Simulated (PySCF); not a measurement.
C₃H₁₀OSi₂, SMILES CC(=O)[SiH2]C[SiH3].

Geometry: PBE0-D3(BJ)/def2-SVP. The structure was generated by enumeration, and PubChem lists no compound with its InChIKey, so it may never have been made. Other conformers were not sampled.

Two levels are set side by side: TDA-PBE/def2-SVPD (PySCF) and TDA-LC-ωPBE/def2-SVPD (PySCF). Vertical, same geometry. The lowest singlet is HOMO→LUMO 100 % with PBE and HOMO→LUMO 93 % with the other functional; states are paired by order. Differences are taken from unrounded values.

```
quantity                               TDA-LC-ωPBE
-------------------------------------  -----------
lowest singlet excitation (eV)                3.63
lowest triplet excitation (TDA) (eV)          2.88
first bright state (f over 0.05) (eV)         8.02
its oscillator strength                       0.31
```

**Question.** What does TDA-PBE give, and how far is it from TDA-LC-ωPBE? (Estimate from the structure and the level; the computed values follow.)

**Answer.** 
| quantity | TDA-PBE | TDA-PBE minus TDA-LC-ωPBE |
|---|---|---|
| lowest singlet excitation (eV) | 3.46 | -0.17 |
| lowest triplet excitation (TDA) (eV) | 2.77 | -0.10 |
| first bright state (f over 0.05) (eV) | 5.68 | -2.34 |
| its oscillator strength | 0.11 | -0.19 |

A lower first singlet is the usual sign of a functional without exact exchange. Differences between two approximate levels are no errors against the true value.

Rough cost on one machine, each run with all the roots and properties that it gave: TDA-LC-ωPBE against TDA-PBE about 4 times.
